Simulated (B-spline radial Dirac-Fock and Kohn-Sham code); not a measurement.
Total and shell-resolved photoionisation of Bk³⁺

System: berkelium as Bk³⁺, [Rn] 5f8.

Input of the calculation (task.json; shells as n, l, electrons):

```json
{"items": [{
  "Z": 97,
  "q": 3,
  "cfg": [[1, 0, 2], [2, 0, 2], [2, 1, 6], [3, 0, 2], [3, 1, 6], [3, 2, 10], [4, 0, 2], [4, 1, 6], [4, 2, 10], [4, 3, 14], [5, 0, 2], [5, 1, 6], [5, 2, 10], [5, 3, 8], [6, 0, 2], [6, 1, 6]],
  "A": 247,
  "rrms": 5.8153,
  "do": ["binding", "quiet", "photo"],
  "hv": [27.6, 40.9, 71.1, 98.6, 249.0, 254.0, 267.0, 321.0, 359.0, 395.0, 882.0, 1070.0, 2790.0, 3540.0, 7370.0, 8750.0, 15500.0, 23200.0, 24300.0, 31500.0, 42200.0, 97500.0, 146000.0, 152000.0]
}]}
```

Run with: `python xray_run.py task.json out`

Model: independent-particle photoionisation in a Dirac-Hartree-Slater potential with a Latter tail, all multipoles, thresholds from Dirac-Fock ΔSCF. Program: a radial B-spline solver.

Computed thresholds (eV): K 131585.1, L1 25302.3, L2 24406.4, L3 19470.4, M1 6590.1, M2 6183.7, M3 5021.2, M4 4391.3, M5 4165.6, N1 1791.1, N2 1604.4, N3 1290.6, N4 995.6, N5 939.0, N6 548.7, N7 533.8, O1 440.9, O2 363.7, O3 286.1, O4 170.4, O5 158.7, O6 37.15, O7 35.58, P1 91.42, P2 66.06, P3 52.39.

```
photon energy (eV)  total (b)  K (%)  L (%)  M (%)  N (%)  O (%)  P (%)
              40.9  9.478e+06      –      –      –      –  100.0      –
              71.1  1.946e+07      –      –      –      –   89.7   10.3
              98.6  1.208e+07      –      –      –      –   92.5    7.5
               249     612100      –      –      –      –   79.3   20.7
               254     584700      –      –      –      –   79.0   21.0
               267     537800      –      –      –      –   78.9   21.1
               321     768500      –      –      –      –   88.7   11.3
               359     764900      –      –      –      –   90.3    9.7
               395     836000      –      –      –      –   92.2    7.8
               882  3.293e+06      –      –      –   86.0   13.4    0.7
              1070  2.860e+06      –      –      –   87.6   11.8    0.6
              2790     446400      –      –      –   85.0   14.1    0.9
              3540     260400      –      –      –   84.1   14.9    1.0
              7370     180200      –      –   74.9   20.4    4.3    0.4
              8750     117700      –      –   74.8   20.4    4.4    0.4
             15500      27610      –      –   74.5   20.2    4.7    0.6
             23200      22360      –   56.4   32.4    8.8    2.1    0.3
             24300      19730      –   56.2   32.5    8.8    2.1    0.3
             31500      16770      –   73.9   19.3    5.3    1.3    0.2
             42200       7909      –   74.4   18.9    5.2    1.3    0.2
             97500      863.9      –   74.9   18.5    5.1    1.3    0.2
            146000       1186   75.2   18.6    4.6    1.3    0.3    0.1
            152000       1071   75.4   18.5    4.5    1.2    0.3    0.1
```

**Question.** With what power of the photon energy does the total fall between 146000 and 152000 eV?

**Answer.** As E^-2.51. The non-relativistic Born limit for an s electron far above threshold is E^-3.5; near threshold and at relativistic energies the fall is slower.

Run: 8.8 s of CPU time on 1 thread of Neoverse-V1 (shared host), peak memory 0.48 GiB.
